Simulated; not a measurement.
Reaction (formal exchange of groups at a C–C bond): `CC(C)[Si]N` + `CCC=O` → `CC(C)C=O` + `CC[Si]N`

Gas-phase electronic energies from the program, PBE0-D4/def2-TZVP geometries. CBS: MP2 limit from def2 TZ/QZ plus the TZ coupled-cluster correction, frozen cores. DFT in def2-TZVPP. B3LYP here is the variant with VWN-RPA as its local correlation; programs differ in this. One conformer a species, not always the lowest.

`CC(C)[Si]N`:

Z-matrix (Å, degrees):
```
C
C 1 1.520
H 1 1.096 2 111.3
H 1 1.096 2 111.4 3 118.8
H 1 1.094 2 112.2 3 -121.1
C 2 1.531 1 111.4 3 -62.5
Si 2 1.926 1 118.5 3 63.4
H 2 1.102 1 108.5 3 -179.9
H 6 1.095 2 111.1 1 61.3
H 6 1.095 2 111.3 1 -58.1
H 6 1.094 2 112.1 1 -178.7
N 7 1.707 2 100.8 1 -2.5
H 12 1.010 7 126.5 2 0.4
H 12 1.008 7 121.4 2 -179.5
```

`CCC=O`:

Z-matrix (Å, degrees):
```
C
C 1 1.524
H 1 1.091 2 110.8
H 1 1.093 2 111.3 3 119.8
H 1 1.092 2 111.1 3 -120.0
C 2 1.499 1 111.6 3 -175.3
H 2 1.091 1 112.2 3 62.4
H 2 1.098 1 109.4 3 -57.3
O 6 1.200 2 125.2 1 -126.5
H 6 1.115 2 114.5 1 53.2
```

`CC(C)C=O`:

```xyz
13

C    -1.142   -0.071   -0.798
C    -0.128   -0.140    0.343
C     1.174   -0.803   -0.059
C     0.080    1.243    0.899
O     1.142    1.788    1.028
H    -1.407   -1.076   -1.133
H    -2.062    0.434   -0.492
H    -0.726    0.470   -1.652
H    -0.596   -0.704    1.165
H     1.653   -0.250   -0.870
H     1.877   -0.831    0.775
H     0.995   -1.824   -0.400
H    -0.860    1.764    1.194
```

`CC[Si]N`:

Z-matrix (Å, degrees):
```
C
C 1 1.521
H 1 1.094 2 111.6
H 1 1.093 2 112.1 3 119.8
H 1 1.094 2 111.6 3 -120.3
Si 2 1.913 1 120.9 3 60.2
H 2 1.100 1 110.6 3 -62.8
H 2 1.100 1 110.6 3 -176.8
N 6 1.708 2 100.1 1 0.0
H 9 1.008 6 121.5 2 -180.0
H 9 1.010 6 126.4 2 -0.0
```

| level | ΔE (eV) |
| --- | --- |
| B3LYP-D4 | -0.12 |
| PBE-QIDH | -0.14 |

Q: What does CCSD(T)/CBS give? (An estimate is asked.)

A: Computed: -0.13 eV. The listed levels differ from it by 0.01, -0.01 eV.

Largest T1 diagnostic among the species: 0.013.

Leaving LDA and LC-ωPBE aside and taking each functional with its dispersion term where it has one, the values, not all of them listed here, spread over 0.04 eV, from B97M-V to BLYP-D4.

CCSD(T)/CBS has its own doubt, a few kJ/mol and more with outer-core shells, so smaller differences from it don't rank the levels.

Wall times of runs on species here (10 to 14 atoms): LC-wPBE/def2-TZVPP single point (2 runs), 1.1 to 2 s each on 4 threads; BLYP-D4/def2-TZVPP single point (4 runs), 0.95 to 3.3 s each on 2 to 4 threads; B3LYP-D4/def2-TZVPP single point (4 runs), 1.8 to 6.5 s each on 2 to 4 threads; B97M-V/def2-TZVPP single point (4 runs), 3.8 to 11 s each on 2 to 4 threads; CCSD(T)/def2-TZVPP single point (4 runs), 33 s to 4.3 min each on 2 to 4 threads; PBE0-D4/def2-TZVP vibrational analysis (4 runs), 49 s to 4.2 min each on 2 to 4 threads. They ran on Arm Neoverse V2 or Intel Xeon Platinum 8375C (where recorded). Some hosts were shared with other jobs. The program was a development build.
